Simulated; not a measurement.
System: sum formula NH₄Cl (charge 0, singlet). 
Structure (B3LYP-D3(BJ)/def2-TZVP minimum search):
```xyz
6

N     -0.0162    -0.0076    -1.8900
H      0.9291     0.0057    -2.2561
H     -0.5062     0.8049    -2.2471
H     -0.4807    -0.8378    -2.2407
Cl     0.0101     0.0048     1.1842
H     -0.0014    -0.0006    -0.1579
```
Charge 0, spin multiplicity 1.

Basis-set convergence of Hartree-Fock and CCSD(T) correlation energies (hartree) with the program. Cores are frozen in the correlated levels unless marked. No spin-orbit coupling. No relativistic terms.

```
basis            functions       E(HF)  E(corr, CCSD(T))
---------------  ---------  ----------  ----------------
aug-cc-pV(D+d)Z         91  -516.30767          -0.41085
aug-cc-pV(T+d)Z        193           …                 …
```

Problem. What belongs in the gaps?

Solution. 
- aug-cc-pV(T+d)Z, E(HF): -516.33517
- aug-cc-pV(T+d)Z, E(corr, CCSD(T)): -0.50399
